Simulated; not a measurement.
Q: These are the eigenvalues of the occupied orbitals of an atom or ion with whole-number occupations (eV). Calculated with a radial shooting solver on a logarithmic mesh with Libxc functionals: scalar-relativistic Kohn-Sham, BLYP, spin-polarised, spherical densities, finite nucleus; Fermi nuclear charge, rms radius of each element as measured or else 0.836 A^(1/3) + 0.57 fm.

1s up: -137092.2
1s down: -137040.5
2s up: -34140.40
2s down: -34042.53
2p up: -30018.93

Which element is it, and in what charge state? The configuration may be excited. Open shells, if any, are filled with parallel spins first.

A: Z = 95, americium, charge +89: Am89+ in [He] 2s2 2p2. The list shows which subshells hold electrons but not how many an open one holds; the 1s level, -5038 hartree, gives Z - s = 100.4 by -(Z - s)^2/2, which with screening and relativity narrows Z to a few neighbours, and the depths of the outer levels then fix element, charge and occupations together.

Time and hardware: the run behind this needed 0.1 s of wall time on one thread (processor not recorded).
